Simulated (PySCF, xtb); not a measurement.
Al(H)(Me)2(PH3) (C2H10AlP), SMILES P.[CH3][AlH][CH3] (of its parts, which are bonded in the computed structure), neutral, multiplicity 1.

GFN2-xTB (xtb 6.7.1) at its own geometry gives an orbital gap of 3.71 eV and a dipole moment of 2.50 D.

Geometry: B3LYP-D3(BJ)/def2-SVP.

Question: What does PBE/def2-TZVP (PySCF) give? (Estimate from the structure and the level; the computed values follow.)

Answer: gap 4.88 eV (levels -5.97 and -1.09 eV), dipole 3.55 D.
